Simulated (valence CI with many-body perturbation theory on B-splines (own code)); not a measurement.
Which ion has this spectrum?

A relativistic CI+MBPT calculation for an atom or ion with 42 electrons gives these levels (eV):

```
J  Parity       E     g
4    even    0.00  1.20
2    even    5.50  1.21
0    even   19.61      
3    even  143.41  1.30
4    even  143.58  1.19
1    even  146.86  1.19
5    even  149.29  1.13
6    even  149.64  1.09
2    even  154.13  1.01
3    even  155.37  1.07
0    even  160.40      
1    even  165.01  1.30
4    even  165.34  1.05
3    even  165.89  1.05
```

The energies are calculated, and their last digits are not significant.

Task: Which is it?
A. Rg69+
B. Ds68+
C. Fl72+
D. Hs66+

Result: A. Rg69+, ground level (4d3/2^4 4d5/2^2) J=4.

Run time: the run behind this took 13 min on one thread of Intel Xeon at 2.3 GHz. The host was shared with other jobs.
